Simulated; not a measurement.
Neutral seaborgium, configuration [Rn] 5f14 6d4 7s2.

All-electron calculation, Dirac Kohn-Sham, PBE, spin-unpolarised, spherical densities, finite nucleus; open shells fill j = l - 1/2 first; Fermi nuclear charge, rms radius 5.97 fm (estimated from 0.836 A^(1/3) + 0.57 fm). Program: a radial shooting solver on a logarithmic mesh with Libxc functionals.

Energy parts (eV):
total: -1108746.89
kinetic: 1495471.72
electron-nucleus: -2990174.52
Hartree: 403068.81
exchange-correlation: -17112.90

Orbitals (lengths in bohr, moments of r in powers of bohr):
| orbital | occ. | eigenvalue (eV) | <1/r> | <r^2> |
|---|---|---|---|---|
| 1s1/2 | 2 | -165114.9 | 162.6 | 0.0001705 |
| 2s1/2 | 2 | -32670.11 | 42.71 | 0.002446 |
| 2p1/2 | 2 | -31739.27 | 42.99 | 0.001613 |
| 2p3/2 | 4 | -23768.58 | 26.91 | 0.002764 |
| 3s1/2 | 2 | -8607.007 | 15.19 | 0.01601 |
| 3p1/2 | 2 | -8161.577 | 15.16 | 0.01410 |
| 3p3/2 | 4 | -6258.955 | 10.88 | 0.02008 |
| 3d3/2 | 4 | -5560.697 | 10.79 | 0.01479 |
| 3d5/2 | 6 | -5213.847 | 10.07 | 0.01633 |
| 4s1/2 | 2 | -2372.459 | 6.495 | 0.07237 |
| 4p1/2 | 2 | -2159.298 | 6.403 | 0.07072 |
| 4p3/2 | 4 | -1629.544 | 4.944 | 0.09543 |
| 4d3/2 | 4 | -1295.808 | 4.774 | 0.09162 |
| 4d5/2 | 6 | -1205.506 | 4.522 | 0.09888 |
| 4f5/2 | 6 | -766.1495 | 4.298 | 0.08676 |
| 4f7/2 | 8 | -740.2384 | 4.203 | 0.09002 |
| 5s1/2 | 2 | -573.6808 | 2.978 | 0.2874 |
| 5p1/2 | 2 | -481.8648 | 2.871 | 0.3018 |
| 5p3/2 | 4 | -337.5146 | 2.304 | 0.4067 |
| 5d3/2 | 4 | -203.5110 | 2.091 | 0.4750 |
| 5d5/2 | 6 | -182.5337 | 1.987 | 0.5155 |
| 6s1/2 | 2 | -88.7359 | 1.266 | 1.315 |
| 6p1/2 | 2 | -59.0339 | 1.145 | 1.577 |
| 6p3/2 | 4 | -34.1264 | 0.8958 | 2.373 |
| 5f5/2 | 6 | -30.1923 | 1.540 | 0.8662 |
| 5f7/2 | 8 | -26.4987 | 1.496 | 0.9191 |
| 7s1/2 | 2 | -6.5245 | 0.4166 | 10.52 |
| 6d3/2 | 4 | -3.9955 | 0.5739 | 6.319 |
| 6d5/2 | 0 | -2.6899 | 0.5170 | 7.987 |
| 7p1/2 | 0 | -2.0802 | 0.3048 | 20.19 |

The highest occupied level is 6d3/2 at -3.995 eV. Summed over all electrons, <r^2> = 85.12 bohr^2, which gives a Langevin (diamagnetic) susceptibility term of -67.4 x 10^-6 cm^3/mol.

Cost: the run behind this needed 0.3 s on one thread (processor not recorded).
